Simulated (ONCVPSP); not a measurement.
**Building the ONCV potential for Au (Wu-Cohen, scalar-relativistic).**

ONCVPSP 4.0.1 input, shortened (lines: element, Z, core and valence counts, functional; n l f; lmax; l rc ep ncon nbas qcut; lloc lpopt rc5 dvloc0; l nproj debl; icmod fcfact rcfact), Wu-Cohen, scalar-relativistic:

```
  Au 79.00   10    3  -118130      upf
    1    0    2.00
    2    0    2.00
    2    1    6.00
    3    0    2.00
    3    1    6.00
    3    2   10.00
    4    0    2.00
    4    1    6.00
    4    2   10.00
    4    3   14.00
    5    0    2.00
    5    1    6.00
    5    2   10.00
    2
    0    1.30    0.00    4    8    7.30
    1    0.45    0.00    4    8   18.70
    2    1.30    0.00    5   10    7.70
    4    3    0.45    0.00
    0    2    3.30
    1    2    3.60
    2    2    3.10
    3    2.00    1.60
```

(1) Does the generator finish with these settings?

Results:

(1) No. ONCVPSP 4.0.1 stopped with "oncvpsp: lschvkbb ERROR 2 1 100": the bound-state solver with the separable projectors failed. The 5p radius of 0.45 bohr lies inside the outermost node of the all-electron wave at 0.52 bohr.

Timing: the ONCVPSP run behind this lasted 2 s of wall time on one thread (processor not recorded).
